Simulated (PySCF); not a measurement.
## Spinor energies of Th⁵⁵⁺ (thorium, charge +55)

Start: [Ar] 3d10 4s2 4p5; 4p1/2 filled at m_j = -1/2, +1/2; 4p3/2 filled at m_j = -1/2, +1/2, +3/2. Calculated with PySCF 2.14 in an uncontracted even-tempered set (16 s from 8.9 bohr⁻², ratio 2.8; 14 p from 12 bohr⁻², ratio 2.8; 8 d from 21 bohr⁻², ratio 2.8; 4 f from 52 bohr⁻², ratio 3): generalised Hartree-Fock with the X2C-1e Hamiltonian and a Gaussian nucleus; one run each with spin-orbit coupling (SO) switched off, then screened by Boettger's factors.

```json
{"spinor shell": "1s1/2", "electrons": "2", "ε, spin-free (eV)": "-113426.5", "ε, screened SO (eV)": "-113354.4", "weight of nominal j (screened SO)": "1.000", "rms radius, screened SO (bohr)": "0.0158"}
{"spinor shell": "2s1/2", "electrons": "2", "ε, spin-free (eV)": "-23705.5", "ε, screened SO (eV)": "-23681.0", "weight of nominal j (screened SO)": "1.000", "rms radius, screened SO (bohr)": "0.0639"}
{"spinor shell": "2p1/2", "electrons": "2", "ε, spin-free (eV)": "-20389.5", "ε, screened SO (eV)": "-22915.8", "weight of nominal j (screened SO)": "1.000", "rms radius, screened SO (bohr)": "0.0536"}
{"spinor shell": "2p3/2", "electrons": "4", "ε, spin-free (eV)": "-20389.5", "ε, screened SO (eV)": "-19470.9", "weight of nominal j (screened SO)": "1.000", "rms radius, screened SO (bohr)": "0.0629"}
{"spinor shell": "3s1/2", "electrons": "2", "ε, spin-free (eV)": "-8182.7", "ε, screened SO (eV)": "-8173.2", "weight of nominal j (screened SO)": "1.000", "rms radius, screened SO (bohr)": "0.161"}
{"spinor shell": "3p1/2", "electrons": "2", "ε, spin-free (eV)": "-7233.9", "ε, screened SO (eV)": "-7837.3", "weight of nominal j (screened SO)": "1.000", "rms radius, screened SO (bohr)": "0.153"}
{"spinor shell": "3p3/2", "electrons": "4", "ε, spin-free (eV)": "-7233.9", "ε, screened SO (eV)": "-7005.7", "weight of nominal j (screened SO)": "1.000", "rms radius, screened SO (bohr)": "0.170"}
{"spinor shell": "3d3/2", "electrons": "4", "ε, spin-free (eV)": "-6391.5", "ε, screened SO (eV)": "-6489.6", "weight of nominal j (screened SO)": "1.000", "rms radius, screened SO (bohr)": "0.147"}
{"spinor shell": "3d5/2", "electrons": "6", "ε, spin-free (eV)": "-6391.5", "ε, screened SO (eV)": "-6317.9", "weight of nominal j (screened SO)": "1.000", "rms radius, screened SO (bohr)": "0.151"}
{"spinor shell": "4s1/2", "electrons": "2", "ε, spin-free (eV)": "-3854.1", "ε, screened SO (eV)": "-3850.9", "weight of nominal j (screened SO)": "1.000", "rms radius, screened SO (bohr)": "0.337"}
{"spinor shell": "4p1/2", "electrons": "2", "ε, spin-free (eV)": "-3516.5", "ε, screened SO (eV)": "-3711.1", "weight of nominal j (screened SO)": "1.000", "rms radius, screened SO (bohr)": "0.327"}
{"spinor shell": "4p3/2", "electrons": "3", "ε, spin-free (eV)": "-3516.5", "ε, screened SO (eV)": "-3441.7", "weight of nominal j (screened SO)": "1.000", "rms radius, screened SO (bohr)": "0.348"}
```

```json
{"quantity": "E (hartree)", "spin-free": "-24064.14149", "screened SO": "-24139.40797"}
{"quantity": "M_J", "spin-free": "3/2", "screened SO": "3/2"}
{"quantity": "⟨J²⟩", "spin-free": "3.750", "screened SO": "3.750"}
{"quantity": "⟨L²⟩", "spin-free": "2.000", "screened SO": "2.164"}
{"quantity": "⟨S²⟩", "spin-free": "0.750", "screened SO": "0.914"}
```

Each row is a mean over spinors that exchange with the open shell spreads, by up to 16.426 eV (4s1/2).

Breit and QED terms are absent; they matter most for the inner s and p1/2 levels.

Densities and radii are taken from the X2C orbitals without a picture-change correction, which distorts them close to the nucleus.

Without spin-orbit coupling the j labels of p, d and f shells carry no meaning; the spin-free column gives the mean over the occupied spinors of each nl shell.

Time and hardware: of two timed runs behind this, the shorter took 7.7 s of wall time and the longer 7.8 s, on one thread of Arm Neoverse V1. The hosts were shared, so the times are rough. Work shared with other runs, such as the integrals, isn't counted.
